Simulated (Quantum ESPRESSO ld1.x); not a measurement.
Po LXX, 15 electrons, occupied as [Ne] 3s2 3p3. Calculated with ld1.x of Quantum ESPRESSO 7.5: Dirac Kohn-Sham, BLYP, spin-unpolarised, spherical densities, point nucleus; open shells are shared between the two j in proportion to 2j + 1. Some entries of the table are withheld. Estimate them.

orbital,occ.,eigenvalue (hartree),<1/r> (bohr^-1),<r^2> (bohr^2)
1s1/2,2,-3645.10,105.4,(1)
2s1/2,2,-830.667,26.47,0.004900
2p1/2,2,(2),(3),(4)
2p3/2,4,(5),(6),(7)
3s1/2,2,-333.489,10.51,0.02799
3p1/2,1,-325.674,10.41,(8)
3p3/2,2,-300.889,8.886,(9)

Answer. 
(1) 1s1/2 <r^2> (bohr^2): 0.0003349
(2) 2p1/2 eigenvalue (hartree): -809.374
(3) 2p1/2 <1/r> (bohr^-1): 26.33
(4) 2p1/2 <r^2> (bohr^2): 0.003427
(5) 2p3/2 eigenvalue (hartree): -716.978
(6) 2p3/2 <1/r> (bohr^-1): 20.76
(7) 2p3/2 <r^2> (bohr^2): 0.004544
(8) 3p1/2 <r^2> (bohr^2): 0.02488
(9) 3p3/2 <r^2> (bohr^2): 0.02942

Time and hardware: the calculation behind this needed 1.2 s (wall time) on one thread (processor not recorded).
